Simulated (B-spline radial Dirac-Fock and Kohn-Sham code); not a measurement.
Model: ΔSCF Dirac-Fock with Breit, self-energy and vacuum polarisation, finite nucleus, configuration average. Program: a radial atomic solver. Free atoms and ions in their tabulated ground configurations, energies from the vacuum level.

Q: Order these levels by binding energy, lowest first.
A. Md 4p1/2
B. Zr⁷⁺ 2s
C. Fr⁵⁺ 3p3/2
D. Ir³⁺ 3d3/2
E. Sg 4s
F. Pb⁺ 3s

A: A (1830.1 eV), D (2162.0 eV), E (2451.1 eV), B (2660.9 eV), C (3727.3 eV), F (3873.5 eV).

Values without a named source are computed, but for edge energies of neutral atoms, which are taken from tables.
